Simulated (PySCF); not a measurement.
Which level of theory gave which numbers?

Compound: n-GeGeGeSiH10.
Z-matrix (Å and degrees, PBE0-D3(BJ)/def2-SVP geometry), rows numbered from 1:
```
Ge
Ge  1  2.4227
Ge  2  2.4270  1  109.26
Si  3  2.3831  2  109.38  1    62.53
H   1  1.5403  2  109.74  3    53.80
H   1  1.5401  2  111.48  3   174.28
H   1  1.5406  2  109.71  3   -65.25
H   2  1.5425  1  110.08  3  -121.68
H   2  1.5426  1  109.75  3   119.62
H   3  1.5428  2  109.05  1   -57.75
H   3  1.5428  2  110.64  1  -176.26
H   4  1.4955  3  109.52  2   -62.30
H   4  1.4948  3  111.29  2   177.36
H   4  1.4957  3  109.42  2    56.76
```

The closed-shell ground state was solved 3 times with PySCF (density fitting, gas phase), always in the pcSseg-1 (pcSseg-2 on Ge) basis (263 functions), with these functionals: B3LYP, PBE and PBE0. Relativistic effects, spin–orbit coupling among them, are left out although an element past zinc is present.

```csv
row,total energy (Eh),HOMO (eV),LUMO (eV),dipole (D)
P,-6525.5301,-6.71,-1.07,0.10
Q,-6525.7094,-7.71,-0.27,0.12
R,-6526.8140,-7.49,-0.51,0.11
```

Which functional belongs to which row?

P = PBE, Q = PBE0, R = B3LYP. By rising HOMO–LUMO gap: PBE (GGA) 5.64 eV; B3LYP (global hybrid, 20 % exact exchange) 6.98 eV; PBE0 (global hybrid, 25 % exact exchange) 7.44 eV. Total energies of different functionals aren't bounds to one another; each is stationary for its own functional.

One conformer stands for the species.

Wall-clock times with 14 atoms in the input: B3LYP/pcSseg-1 Ge:pcSseg-2 NMR shielding, 2.1 min; PBE/pcSseg-1 Ge:pcSseg-2 NMR shielding, 2.7 min; PBE0/pcSseg-1 Ge:pcSseg-2 NMR shielding, 2.9 min. They ran on one thread of Intel Xeon at 2.5 GHz. The times give a sense of scale, and aren't a controlled comparison. The hosts were shared with other jobs.
